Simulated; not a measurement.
Program: an electronic-structure code.

Input:

```yaml
crystal:
  lattice:
    - [0.0, 5.43, 5.43]
    - [5.43, 0.0, 5.43]
    - [5.43, 5.43, 0.0]
  atoms:
    - { symbol: Si, position: [-0.00429289, -0.00472347, 0.01294666] }
    - { symbol: Si, position: [0.11893891, 0.11870263, 0.13922274] }
    - { symbol: Si, position: [-0.00299265, -0.00329972, 0.5136791] }
    - { symbol: Si, position: [0.12045537, 0.11931993, 0.6395264] }
    - { symbol: Si, position: [0.00542765, 0.49439939, 0.00530798] }
    - { symbol: Si, position: [0.11932154, 0.62230867, 0.13931979] }
    - { symbol: Si, position: [-0.00245646, 0.49120595, 0.51373604] }
    - { symbol: Si, position: [0.13340895, 0.62432058, 0.61704692] }
    - { symbol: Si, position: [0.49452147, 0.00557042, 0.00519275] }
    - { symbol: Si, position: [0.62276802, 0.11903656, 0.1392042] }
    - { symbol: Si, position: [0.49234285, -0.00314493, 0.51367755] }
    - { symbol: Si, position: [0.62470438, 0.13323001, 0.61725285] }
    - { symbol: Si, position: [0.49509313, 0.49482912, 0.00547802] }
    - { symbol: Si, position: [0.63707667, 0.63722812, 0.0893849] }
    - { symbol: Si, position: [0.51322308, 0.51281598, 0.46082614] }
    - { symbol: Si, position: [0.62530639, 0.62451983, 0.61702593] }
    - { symbol: Cu, position: [0.38959468, 0.39021491, 0.83198153] }
total_charge: 1
basis:
  ecutwfc: 420.0
kpoints:
  mp_grid: { grid: [2, 2, 2] }
hamiltonian:
  xc: pbe
  pseudopotentials: { kind: paw, paw: { folder: soft_1 } }
scf:
  occupations: { method: gaussian, width: 0.05 }
  lower_state_search: "off"
  max_iter: 69
neb:
  images: 5
  f_tol: 0.03
  initial_path: idpp
  max_iterations: 8
  spring: 1.0
  final_atoms:
    - { symbol: Si, position: [-0.01140168, -0.01139977, 0.03605346] }
    - { symbol: Si, position: [0.13147687, 0.13129967, 0.11866012] }
    - { symbol: Si, position: [0.00115047, 0.00075172, 0.50708779] }
    - { symbol: Si, position: [0.11229253, 0.11163329, 0.66453572] }
    - { symbol: Si, position: [0.00223898, 0.50701563, -0.01493762] }
    - { symbol: Si, position: [0.13022209, 0.62022326, 0.11958191] }
    - { symbol: Si, position: [0.00035389, 0.49121668, 0.50815362] }
    - { symbol: Si, position: [0.13331022, 0.62838587, 0.61032338] }
    - { symbol: Si, position: [0.50721569, 0.00197195, -0.01496854] }
    - { symbol: Si, position: [0.62035498, 0.13032157, 0.11920169] }
    - { symbol: Si, position: [0.49173987, 8.699e-05, 0.50779962] }
    - { symbol: Si, position: [0.62879321, 0.13284942, 0.61031782] }
    - { symbol: Si, position: [0.50615264, 0.50614108, -0.01462353] }
    - { symbol: Si, position: [0.62963116, 0.62935707, 0.1113073] }
    - { symbol: Si, position: [0.505037, 0.50454742, 0.48521663] }
    - { symbol: Si, position: [0.62811203, 0.62778805, 0.61061497] }
    - { symbol: Cu, position: [0.23632651, 0.23614697, 1.29335538] }
  order_check: true
  optimiser: quickmin
```

Launched with:

```bash
$ dft run input.yaml --threads 1 --pin off --max-ram 3072MiB --backend cpu --events-out ev --progress --plain --runs-dir out
```

Task: Does this input run?

Result: The input was rejected before any iteration.

```
Error: YAML parse error: error: line 61 column 14: unknown variant `quickmin`, expected one of quadratic_models, fire, lbfgs
  --> <input>:61:14
   |
59 |     - { symbol: Cu, position: [0.23632651, 0.23614697, 1.29335538] }
60 |   order_check: true
61 |   optimiser: quickmin
   |              ^ unknown variant `quickmin`, expected one of quadratic_models, fire, lbfgs
62 | checkpoint: { write: ck, compress: false, write_wavefunctions: false, write_ev…
```

The PBE path search behind this (17 atoms in its input) lasted 0.08 s of wall time on one thread of Intel Xeon at 2.5 GHz (Skylake/Cascade Lake). The host was shared, and the program was a development build.
